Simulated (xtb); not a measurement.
NO, charge -1, singlet, from a rough starting geometry (a state made from the parent by changing its charge); GFN2-xTB in xtb.

The xtb input:
```
$ xtb mol.xyz --gfn 2 --chrg -1 --opt vtight --json

# file mol.xyz
2

N      0.09509327     0.01578450    -0.65922788
O     -0.07359462     0.04663798     0.63207436
```

What the program printed (banner, timings and long lists left out):

```
   ID    Z sym.   atoms
    1    7 N      1
    2    8 O      2

           -------------------------------------------------
          |                Calculation Setup                |
           -------------------------------------------------

           -------------------------------------------------
          |                 G F N 2 - x T B                 |
           -------------------------------------------------

          ...................................................
          :                      SETUP                      :
          :.................................................:
          :  # basis functions                   8          :
          :  # atomic orbitals                   8          :
          :  # shells                            4          :
          :  # electrons                        12          :
          :  max. iterations                   250          :
          :  Hamiltonian                  GFN2-xTB          :
          :  restarted?                      false          :
          :  GBSA solvation                  false          :
          :  PC potential                    false          :
          :  electronic temp.          300.0000000     K    :
          :  accuracy                    1.0000000          :
          :  -> integral cutoff          0.2500000E+02      :
          :  -> integral neglect         0.1000000E-07      :
          :  -> SCF convergence          0.1000000E-05 Eh   :
          :  -> wf. convergence          0.1000000E-03 e    :
          :  Broyden damping             0.4000000          :
          :  net charge                         -1          :
          :  unpaired electrons                  0          :
          ...................................................

 iter      E             dE          RMSdq      gap      omega  full diag
   1     -6.9844654 -0.698447E+01  0.713E+00    0.00       0.0  T
   2     -7.0089468 -0.244814E-01  0.219E+00    0.00       1.0  T
   3     -7.0135567 -0.460992E-02  0.203E+00    0.00       1.0  T
   4     -7.0149221 -0.136543E-02  0.213E-01    0.00       1.0  T
   5     -7.0149320 -0.985535E-05  0.210E-01    0.00       1.0  T
   6     -7.0149823 -0.503427E-04  0.243E-02    0.00       2.9  T
   7     -7.0149833 -0.907924E-06  0.719E-03    0.00       9.8  T
   8     -7.0149833 -0.854870E-07  0.252E-04    0.00     280.6  T
   9     -7.0149833 -0.619744E-10  0.222E-05    0.00    3187.0  T

[...]
         :: total energy              -7.007246139327 Eh    ::
 * total energy  :    -7.0072461 Eh     change       -0.2620126E-12 Eh
 * total energy  :    -7.0073147 Eh     change       -0.6852000E-04 Eh
 * total energy  :    -7.0073166 Eh     change       -0.1956027E-05 Eh
 * total energy  :    -7.0073166 Eh     change       -0.9561703E-09 Eh
   *** GEOMETRY OPTIMIZATION CONVERGED AFTER 4 ITERATIONS ***
         :: total energy              -7.007316616317 Eh    ::
[...]
         2        2.0000           -0.2731889              -7.4338
         3        2.0000           -0.1884499              -5.1280
         4        2.0000           -0.1884499              -5.1280
         5        2.0000           -0.1397501              -3.8028
         6        1.0000            0.0005461               0.0149 (HOMO)
         7        1.0000            0.0005462               0.0149 (LUMO)
         8                          0.4631325              12.6025
      -------------------------------------------------------------
                  HL-Gap            0.0000000 Eh            0.0000 eV
             Fermi-level            0.0005461 Eh            0.0149 eV

     #   Z          covCN         q      C6AA      α(0)
     1   7 N        0.922    -0.459    31.973     8.171
     2   8 O        0.922    -0.541    24.680     6.662

 Mol. C6AA /au·bohr⁶  :        112.673097
 Mol. C8AA /au·bohr⁸  :       2385.415242
 Mol. α(0) /au        :         14.833679

Wiberg/Mayer (AO) data.
largest (>0.10) Wiberg bond orders for each atom

 ---------------------------------------------------------------------------
     #   Z sym  total        # sym  WBO       # sym  WBO       # sym  WBO
 ---------------------------------------------------------------------------
     1   7 N    1.401 --     2 O    1.401
     2   8 O    1.401 --     1 N    1.401
 ---------------------------------------------------------------------------

Topologies differ in total number of bonds
Writing topology from bond orders to xtbtopo.mol

molecular dipole:
                 x           y           z       tot (Debye)
 q only:       -0.007      -0.061      -0.074
   full:       -0.031      -0.057       0.109       0.323
molecular quadrupole (traceless):
                xx          xy          yy          xz          yz          zz
 q only:        0.710       0.006       0.741       0.285      -0.059      -1.451
  q+dip:        1.287       0.010       1.349       0.524      -0.086      -2.636
   full:        1.295       0.010       1.357       0.527      -0.086      -2.652

optimized geometry written to: xtbopt.xyz

           -------------------------------------------------
          | TOTAL ENERGY               -7.007316616317 Eh   |
          | GRADIENT NORM               0.000029186689 Eh/α |
          | HOMO-LUMO GAP               0.000001147279 eV   |
           -------------------------------------------------

normal termination of xtb
```
